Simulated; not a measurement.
The numbers below are computed, except where a source is named.
At2+, 83 electrons, occupied as [Hg] 6p3.

Level of theory: Dirac Kohn-Sham, PBEsol, spin-unpolarised, spherical densities, point nucleus; open shells fill j = l - 1/2 first (a radial shooting solver on a logarithmic mesh with Libxc functionals).

Energy parts (hartree):
| part | energy |
|---|---|
| total | -22920.7095 |
| kinetic | 27071.2945 |
| electron-nucleus | -58285.0093 |
| Hartree | 8702.1257 |
| exchange-correlation | -409.1205 |

Orbitals (lengths in bohr, moments of r in powers of bohr; r(max) is where P^2 peaks):
| orbital | occ. | eigenvalue (hartree) | <r^4> | r(max) | <r^2> |
|---|---|---|---|---|---|
| 1s1/2 | 2 | -3518.555 | 2.951e-07 | 0.009292 | 0.0003250 |
| 2s1/2 | 2 | -637.8189 | 0.00004164 | 0.05454 | 0.004852 |
| 2p1/2 | 2 | -613.3234 | 0.00002435 | 0.03965 | 0.003396 |
| 2p3/2 | 4 | -517.7975 | 0.00004103 | 0.04772 | 0.004572 |
| 3s1/2 | 2 | -156.0936 | 0.001495 | 0.1536 | 0.03141 |
| 3p1/2 | 2 | -145.0197 | 0.001287 | 0.1428 | 0.02845 |
| 3p3/2 | 4 | -123.4863 | 0.001887 | 0.1590 | 0.03471 |
| 3d3/2 | 4 | -105.4942 | 0.001223 | 0.1231 | 0.02633 |
| 3d5/2 | 6 | -100.9665 | 0.001369 | 0.1275 | 0.02802 |
| 4s1/2 | 2 | -37.25951 | 0.03196 | 0.3439 | 0.1490 |
| 4p1/2 | 2 | -32.40644 | 0.03334 | 0.3409 | 0.1503 |
| 4p3/2 | 4 | -27.02516 | 0.04782 | 0.3734 | 0.1804 |
| 4d3/2 | 4 | -19.17032 | 0.05343 | 0.3632 | 0.1848 |
| 4d5/2 | 6 | -18.16715 | 0.05933 | 0.3729 | 0.1949 |
| 4f5/2 | 6 | -7.92772 | 0.07888 | 0.3253 | 0.2045 |
| 4f7/2 | 8 | -7.68902 | 0.08333 | 0.3297 | 0.2102 |
| 5s1/2 | 2 | -7.50114 | 0.6919 | 0.7367 | 0.6970 |
| 5p1/2 | 2 | -5.76674 | 0.8959 | 0.7672 | 0.7837 |
| 5p3/2 | 4 | -4.66697 | 1.332 | 0.8419 | 0.9534 |
| 5d3/2 | 4 | -2.20482 | 3.082 | 0.9499 | 1.387 |
| 5d5/2 | 6 | -2.06008 | 3.528 | 0.9780 | 1.481 |
| 6s1/2 | 2 | -1.34713 | 23.44 | 1.696 | 4.006 |
| 6p1/2 | 2 | -0.93478 | 43.50 | 1.921 | 5.382 |
| 6p3/2 | 1 | -0.79683 | 66.45 | 2.143 | 6.664 |

The highest occupied level is 6p3/2 at -21.683 eV. Summed over all electrons, <r^2> = 53.35 bohr^2, which gives a Langevin (diamagnetic) susceptibility term of -42.3 x 10^-6 cm^3/mol. The density falls to 0.001 e/bohr^3 at r = 3.96 bohr.

Timing: the calculation behind this took 0.21 s of wall time on one thread (processor not recorded).
